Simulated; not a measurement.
Reactions of CH6OSeSi (`C[SiH](O)[SeH]`).

Gas-phase electronic energies from the program, PBE0-D4/def2-TZVP geometries. CCSD(T)/CBS adds triple-zeta CCSD(T) − MP2 to the extrapolated MP2 energy (def2 sets, frozen cores). This one scheme is used for every species. Elements past krypton have def2 core potentials. For In, Se outer-core shells are correlated without core-valence functions, which leaves a few kJ/mol of doubt a bond. Scalar relativity is left out up to krypton. One conformer a species, not always the lowest.

| reaction | MP2/CBS(def2) (kcal/mol) | CCSD/CBS(def2) (kcal/mol) | CCSD(T)/CBS(def2) (kcal/mol) |
| --- | --- | --- | --- |
| `C[SiH](O)[SeH]` → `C[Si]O` + H₂Se | 67.6 | 62.2 | 62.5 |
| `C[SiH](O)[SeH]` + CH₃OH → `CO[SiH](C)[SeH]` + H₂O | -1.5 | -0.9 | -1.2 |
| `C[SiH](O)[SeH]` → `CO[SiH2][SeH]` | 29.4 | 27.3 | 27.6 |
| `C[SiH](O)[SeH]` + `CO[SiH3]` → `CO[SiH2][SeH]` + `C[SiH2]O` | 3.1 | 2.8 | 2.9 |
| `C[SiH](O)[SeH]` + `N[Si](O)(F)Cl` → `CO[Si](N)(F)Cl` + `O[SiH2][SeH]` | 28.2 | 26.1 | 26.5 |
| `C[SiH](O)[SeH]` → `OC[SiH2][SeH]` | 56.1 | 53.6 | 53.6 |
| `C[SiH](O)[SeH]` + `[CH3][InH][CH3]` → `[CH3][In]([CH3])[SeH]` + `C[SiH2]O` | -14.2 | -13.7 | -13.6 |
| `C[SiH](O)[SeH]` + `C=CC=[Se]` → `C=CC(=[Se])[SeH]` + `C[SiH2]O` | 21.4 | 24.2 | 23.2 |
| `C[SiH](O)[SeH]` + `C#COC(C)F` → `C[SiH](F)[SeH]` + `C#COC(C)O` | -11.8 | -11.4 | -11.5 |
| `C[SiH](O)[SeH]` + H–F → `O[SiH](F)[SeH]` + CH₄ | -34.4 | -35.4 | -34.7 |

Largest T1 diagnostic: 0.018, for `C=CC=[Se]`.

Wall-clock times of runs on species here (2 to 13 atoms): PBE0-D4/def2-TZVP relaxation (23 runs), 0.76 to 63 s each on 2 to 4 threads, plus one NVIDIA H100 GPU for one of the runs; PBE0-D4/def2-TZVP vibrational analysis (21 runs), 0.8 s to 6.3 min each on 2 to 4 threads. They ran on various AMD EPYC, Arm Neoverse and Intel Xeon processors (where recorded). Some hosts and some GPUs were shared with other jobs. The program was a development build.
